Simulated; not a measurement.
Results of a calculation; reference values are marked as such.
The lawrencium ion Lr2+ inside a hard spherical wall (all orbitals vanish at R), configuration held at [Rn] 5f14 7s1 and not refilled when levels cross. Level of theory: scalar-relativistic Kohn-Sham, PBE, spin-unpolarised, spherical densities, finite nucleus; Fermi nuclear charge, rms radius 5.95 fm (estimated from 0.836 A^(1/3) + 0.57 fm) (a radial shooting solver on a logarithmic mesh with Libxc functionals). Eigenvalues in eV, with the zero of energy where the potential of the charges vanishes at infinity; a dash marks a level that is unbound or too diffuse for the functional's potential to be trusted. A positive occupied level is held by the wall or, in an anion where self-interaction has pushed it up, behind a barrier. The pressure on the wall is -dE/dV.

[
 {"R (bohr)": "free", "E (hartree)": "-37491.2941", "kinetic (hartree)": "46603.560", "e(6s)": "-87.176", "e(6p)": "-46.201", "e(5f)": "-28.266", "e(7s)": "-18.228", "e(6d, empty)": "-15.508", "e(7p, empty)": "-11.583", "pressure (GPa)": "0"},
 {"R (bohr)": "20", "E (hartree)": "-37491.2941", "kinetic (hartree)": "46603.560", "e(6s)": "-87.176", "e(6p)": "-46.201", "e(5f)": "-28.266", "e(7s)": "-18.228", "e(6d, empty)": "-15.508", "e(7p, empty)": "-11.583", "pressure (GPa)": "< 0.0001"},
 {"R (bohr)": "12", "E (hartree)": "-37491.2941", "kinetic (hartree)": "46603.560", "e(6s)": "-87.176", "e(6p)": "-46.201", "e(5f)": "-28.266", "e(7s)": "-18.228", "e(6d, empty)": "-15.508", "e(7p, empty)": "-11.583", "pressure (GPa)": "< 0.0001"},
 {"R (bohr)": "8", "E (hartree)": "-37491.2938", "kinetic (hartree)": "46603.565", "e(6s)": "-87.160", "e(6p)": "-46.186", "e(5f)": "-28.251", "e(7s)": "-18.210", "e(6d, empty)": "-15.491", "e(7p, empty)": "-11.437", "pressure (GPa)": "0.0209"},
 {"R (bohr)": "7", "E (hartree)": "-37491.2923", "kinetic (hartree)": "46603.583", "e(6s)": "-87.110", "e(6p)": "-46.138", "e(5f)": "-28.200", "e(7s)": "-18.138", "e(6d, empty)": "-15.434", "e(7p, empty)": "-11.098", "pressure (GPa)": "0.147"},
 {"R (bohr)": "4", "E (hartree)": "-37491.0849", "kinetic (hartree)": "46604.883", "e(6s)": "-85.108", "e(6p)": "-44.268", "e(5f)": "-26.139", "e(7s)": "-12.134", "e(6d, empty)": "-12.096", "e(7p, empty)": "1.859", "pressure (GPa)": "49.9"},
 {"R (bohr)": "3.5", "E (hartree)": "-37490.8024", "kinetic (hartree)": "46606.471", "e(6s)": "-83.386", "e(6p)": "-42.601", "e(5f)": "-24.266", "e(7s)": "-5.788", "e(6d, empty)": "-8.875", "e(7p, empty)": "12.732", "pressure (GPa)": "169"},
 {"R (bohr)": "3", "E (hartree)": "-37490.0146", "kinetic (hartree)": "46610.715", "e(6s)": "-79.651", "e(6p)": "-38.671", "e(5f)": "-20.050", "e(7s)": "8.408", "e(6d, empty)": "-1.807", "e(7p, empty)": "34.513", "pressure (GPa)": "677"},
 {"R (bohr)": "2.5", "E (hartree)": "-37487.4873", "kinetic (hartree)": "46623.297", "e(6s)": "-70.835", "e(6p)": "-28.232", "e(5f)": "-9.942", "e(7s)": "42.884", "e(6d, empty)": "15.275", "e(7p, empty)": "81.998", "pressure (GPa)": "3320"},
 {"R (bohr)": "2", "E (hartree)": "-37477.9767", "kinetic (hartree)": "46665.507", "e(6s)": "-46.574", "e(6p)": "3.547", "e(5f)": "15.861", "e(7s)": "135.77", "e(6d, empty)": "62.535", "e(7p, empty)": "198.47", "pressure (GPa)": "21000"},
 {"R (bohr)": "1.5", "E (hartree)": "-37432.9009", "kinetic (hartree)": "46842.870", "e(6s)": "44.666", "e(6p)": "125.40", "e(5f)": "92.324", "e(7s)": "429.93", "e(6d, empty)": "223.67", "e(7p, empty)": "541.37", "pressure (GPa)": "199000"}
]

Timing: 11 timed runs behind this took 0.16 to 0.31 s of wall time each (median 0.2 s), on one thread (processor not recorded).
